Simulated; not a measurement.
Geometry optimisation, RHF/def2-SVP.

input.yaml

```yaml
crystal:
  periodic: [false, false, false]
  atoms:
    - { symbol: Al, position_ang: [-0.099563, -0.362635, 0.0815] }
    - { symbol: O, position_ang: [-0.622102, -0.114061, 1.72386] }
    - { symbol: Si, position_ang: [-1.306634, -0.548894, 3.145513] }
    - { symbol: H, position_ang: [-2.565662, -1.293183, 2.900298] }
    - { symbol: H, position_ang: [-0.40033, -1.410129, 3.937397] }
    - { symbol: H, position_ang: [-1.61979, 0.667699, 3.930529] }
    - { symbol: O, position_ang: [1.529428, -0.635945, -0.189195] }
    - { symbol: H, position_ang: [2.00295, -0.746653, -0.994203] }
    - { symbol: O, position_ang: [-1.213641, -0.443186, -1.169155] }
    - { symbol: H, position_ang: [-2.13911, -0.282411, -1.206203] }
    - { symbol: Br, position_ang: [0.143806, 3.166129, 0.800089] }
    - { symbol: H, position_ang: [-0.141453, 2.044269, 1.739271] }
basis:
  gaussian: { orbitals: def2-SVP }
hamiltonian:
  xc: hf
relax:
  f_tol: 0.03
  max_steps: 50
```

Run as:

```bash
$ dft run input.yaml --threads 4 --pin off --max-ram 5120MiB --backend cpu --events-out ev --progress --plain --runs-dir out
```

Question: Where does it end, and by what steps?

Answer: The run ended unconverged. The force dipped under the threshold on the way, but the program's further checks kept it going. After 49 steps the energy has fallen by 0.199 eV; H12 moved furthest, 1.40 Å.

```
step  energy less start (eV)  largest force component (eV/Å)  accepted
   0                  0.0000                           1.390       yes
   2                 -0.1116                           0.192       yes
   4                 -0.1136                           0.637        no
   6                 -0.1277                           0.307       yes
   8                 -0.1412                           0.537       yes
  10                 -0.1552                           0.147       yes
  12                 -0.1654                           0.076       yes
  14                 -0.1703                           0.050       yes
  16                 -0.1717                           0.069       yes
  18                 -0.1731                           0.118       yes
  20                 -0.1745                           0.050       yes
  22                 -0.1752                           0.045       yes
  24                 -0.1756                           0.050       yes
  26                 -0.1760                           0.022       yes
  28                 -0.1762                           0.032       yes
  30                 -0.1758                           0.214        no
  32                 -0.1763                           0.149        no
  34                 -0.1768                           0.061       yes
  36                 -0.1770                           0.057       yes
  38                 -0.1776                           0.076       yes
  40                 -0.1781                           0.115       yes
  42                 -0.1810                           0.131       yes
  44                 -0.1831                           0.081       yes
  46                 -0.1866                           0.396       yes
  48                 -0.1994                           0.056       yes
  49                 -0.1964                           0.659        no
```

```xyz
12
Properties=species:S:1:pos:R:3
Al -0.237 -0.314 0.179
O -0.959 -0.617 1.665
Si -1.419 -0.799 3.217
H -2.898 -0.852 3.312
H -0.869 -2.054 3.781
H -0.942 0.336 4.043
O 1.425 -0.015 0.128
H 1.957 0.019 -0.648
O -1.067 -0.514 -1.273
H -1.977 -0.689 -1.433
Br -0.385 2.930 0.677
H 0.939 2.609 1.052
```

Run time: 79 s on 4 threads of Arm Neoverse V2 (shared host), peak memory 0.38 GiB.
